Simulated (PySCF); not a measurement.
Telling isomers of C4H11NOSi apart by NMR

- geometry from GFN2-xTB
- σ from GIAO-PBE0/pcSseg-1
- code: PySCF 2.14.0 with density-fitted response routines
- equivalent nuclei averaged, one computed conformer, non-relativistic, in vacuum

Scale: 1H, 13C vs TMS (reference shieldings calculated alike). Where no couplings were computed, multiplicities follow the n + 1 count of equivalent neighbours, and m marks all less simple cases (inequivalent or close neighbours, rings, F or P nearby). Shifts are as computed. Against solution values, carbons near 30 ppm lie about +3 ppm off and those near 130 ppm about +5 ppm. Of 1211 compounds with measured shifts, 218 miss one by over three times the rms of a fit or turn the order of signals round; such compounds aren't used in these exercises. OH and NH positions are gas-phase values without hydrogen bonding to other molecules.

(1) Tabulate the signals of `CO[Si]1(N)CCC1`, `CCC/C=N\[SiH2]O`, `C=C(C)O[SiH2]NC` and their relative energies.

(2) What is the quickest way to tell CCC/C=N\[SiH2]O from C=C(C)O[SiH2]NC?

(3) What is the quickest way to tell CO[Si]1(N)CCC1 from CCC/C=N\[SiH2]O?

(4) What is the quickest way to tell CO[Si]1(N)CCC1 from C=C(C)O[SiH2]NC?

## Answers

(1) 
```json
{"SMILES": "CO[Si]1(N)CCC1", "carbon types": "3×CH2 1×CH3", "δC": "51.9, 28.3, 12.7", "δH": "3.91 (s, 3H), 1.82 (m, 2H), 1.71 (m, 1H), 1.40 (m, 2H), 1.27 (m, 1H), 0.52 (br s, 2H)", "E rel. (kcal/mol)": "0.0"}
{"SMILES": "CCC/C=N\\[SiH2]O", "carbon types": "1×CH 2×CH2 1×CH3", "δC": "181.8, 48.4, 21.8, 15.1", "δH": "8.37 (t, 1H), 5.27 (s, 2H), 2.17 (m, 2H), 1.62 (m, 2H), 1.57 (br s, 1H), 0.98 (t, 3H)", "E rel. (kcal/mol)": "8.7"}
{"SMILES": "C=C(C)O[SiH2]NC", "carbon types": "1×C 1×CH2 2×CH3", "δC": "164.3, 90.7, 28.0, 25.5", "δH": "5.22 (s, 2H), 4.25 (br s, 1H), 3.95 (br s, 1H), 2.72 (s, 3H), 1.86 (s, 3H), -0.13 (br s, 1H)", "E rel. (kcal/mol)": "16.8"}
```

Energies are electronic energies at PBE0/pcSseg-1 on these geometries, without zero-point or thermal terms, each for the one conformer computed, which needn't be the lowest.

(2) Both give the same number of carbon signals, but DEPT or the intensities differ. The first has a C=N carbon (CH) at 181.8 ppm, the second an alkene carbon bearing oxygen (C) at 164.3 ppm. In the proton spectra the most deshielded non-exchanging signals are 8.37 (t, 1H) and 5.22 (s, 2H).

(3) Count the carbon signals: 3 against 4. The first has a methyl carbon bonded to O (CH3) at 51.9 ppm, the second a C=N carbon (CH) at 181.8 ppm. In the proton spectra the most deshielded non-exchanging signals are 3.91 (s, 3H) and 8.37 (t, 1H).

(4) Count the carbon signals: 3 against 4. The first has an sp3 CH2 bonded to Si at 28.3 ppm, the second an alkene carbon bearing oxygen (C) at 164.3 ppm. Their most deshielded carbons lie at 51.9 and 164.3 ppm. In the proton spectra the most deshielded non-exchanging signals are 3.91 (s, 3H) and 5.22 (s, 2H).

Cost: 3 timed runs behind this (PBE0/pcSseg-1 NMR shielding; inputs of 18 atoms) took 50 to 64 s of wall time each, on one thread of Arm Neoverse N1. The hosts were shared with other jobs.
